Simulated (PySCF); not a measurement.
All of these have the formula C7H10O. Method: PySCF 2.14.0, density-fitted response routines, TDDFT PBE0/def2-SVPD, vertical, gas phase, core orbitals frozen in the response. Geometries: GFN2-xTB; one conformer of each isolated species. Triplets are in the Tamm–Dancoff approximation.

Problem. Rank by computed HOMO energy, highest first.
A. `COC1=CCCC=C1`
B. `C=C[C@@H]1C=CO[C@@H]1C`
C. `C=C/C=C1\C[C@H]1CO`
D. `O=C1[C@H]2CC[C@@H]1CC2`
E. `C=C(/C=C\C)C(C)=O`
F. `O=C[C@]12CC[C@H](C1)C2`

Solution. A (-5.90 eV), B (-6.24 eV), C (-6.64 eV), D (-6.86 eV), E (-7.11 eV), F (-7.33 eV).

```csv
SMILES,HOMO (eV),f (S1),LUMO (eV),T1 (eV),S1 (eV),first f ≥ 0.01 (nm),S1 mainly
COC1=CCCC=C1,-5.90,0.069,-0.47,2.96,4.65,267,H→L (98%)
C=C[C@@H]1C=CO[C@@H]1C,-6.24,0.047,0.00,3.96,5.23,237,H→L (97%)
C=C/C=C1\C[C@H]1CO,-6.64,0.830,-0.85,3.16,5.58,222,H→L (93%)
O=C1[C@H]2CC[C@@H]1CC2,-6.86,0.000,-0.36,3.76,4.33,173,H→L (97%)
C=C(/C=C\C)C(C)=O,-7.11,0.000,-1.54,3.19,3.83,260,H-1→L (81%)
O=C[C@]12CC[C@H](C1)C2,-7.33,0.000,-0.88,3.51,4.15,179,H→L (98%)
```

H and L stand for HOMO and LUMO.

- `COC1=CCCC=C1`: Löwdin shares by element: HOMO carbon 59% or more, oxygen 11% (atoms not listed hold the other 31%); LUMO carbon 74% or more (atoms not listed hold the other 26%).
- `C=C[C@@H]1C=CO[C@@H]1C`: Löwdin shares by element: HOMO carbon 55% or more, oxygen 27% (atoms not listed hold the other 18%); LUMO carbon 71% or more (atoms not listed hold the other 29%).
- `C=C/C=C1\C[C@H]1CO`: Löwdin shares by element: HOMO carbon 81% or more (atoms not listed hold the other 19%); LUMO carbon 72% or more (atoms not listed hold the other 28%).
- `O=C1[C@H]2CC[C@@H]1CC2`: Löwdin shares by element: HOMO oxygen 48%, carbon 36% or more (atoms not listed hold the other 15%); LUMO carbon 44% or more, oxygen 32% (atoms not listed hold the other 24%).
- `C=C(/C=C\C)C(C)=O`: Löwdin shares by element: HOMO carbon 75% or more (atoms not listed hold the other 25%); LUMO carbon 59% or more, oxygen 16% (atoms not listed hold the other 26%).
- `O=C[C@]12CC[C@H](C1)C2`: S1 has the pattern of n→π* at C=O.

Run times: 6 timed runs behind this (TDDFT PBE0/def2-SVPD; inputs of 18 atoms) took 37 to 92 s of wall time each (median 64 s), on one thread of various Arm Neoverse and Intel Xeon processors (where recorded). Some hosts were shared with other jobs, which can slow a run.
